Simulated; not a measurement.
Reactions of C₂H₇ClGe (`C[CH](Cl)[GeH3]`).

Program: an electronic-structure code. Geometries: PBE0-D4/def2-TZVP. ΔE: electronic, gas phase. CBS: MP2 limit from def2 TZ/QZ plus the TZ coupled-cluster correction, frozen cores. Functionals use def2-TZVPP. B3LYP here is the variant with VWN-RPA as its local correlation; programs differ in this. def2 core potentials past Kr. For Ge, Sn outer-core shells are correlated without core-valence functions, which leaves a few kJ/mol of doubt a bond. Scalar relativity is left out up to krypton. One conformer a species, not always the lowest.

```
                                                             reaction  MP2/CBS(def2) (eV)  B3LYP-D4 (eV)  ωB97M-V (eV)  ωB97X-V (eV)
                                `C[CH](Cl)[GeH3]` → `CCCl` + `[GeH2]`                1.74           1.32          1.42          1.55
`C[CH](Cl)[GeH3]` + `NC1=C[SiH2]1` → `[GeH3][NH]C1=C[SiH2]1` + `CCCl`               -0.33          -0.36         -0.32         -0.34
`C[CH](Cl)[GeH3]` + `[OH][Sn][SH]` → `C[S][Sn][OH]` + `Cl[CH2][GeH3]`                0.25           0.21          0.25          0.24
      `C[CH](Cl)[GeH3]` + `[NH2][GeH3]` → `[GeH3][NH][GeH3]` + `CCCl`               -0.28          -0.32         -0.30         -0.33
```

Q: Give the CCSD(T)/CBS values in the same order. (An estimate is asked.)

A: Computed: 1.55, -0.33, 0.25, -0.29 eV.

Largest T1 diagnostic: 0.017, for `[OH][Sn][SH]`.

Wall times of runs on species here (3 to 12 atoms): PBE0-D4/def2-TZVPP single point (10 runs), 0.55 to 6 s each; wB97X-V/def2-TZVPP single point (10 runs), 1.4 to 10 s each; PBE0-D4/def2-TZVP relaxation (10 runs), 2.7 to 46 s each; PBE0-D4/def2-TZVP vibrational analysis (9 runs), 3 s to 4 min each. They ran on 2 to 4 threads of various Arm Neoverse and Intel Xeon processors (where recorded). Some hosts were shared with other jobs. The program was a development build.
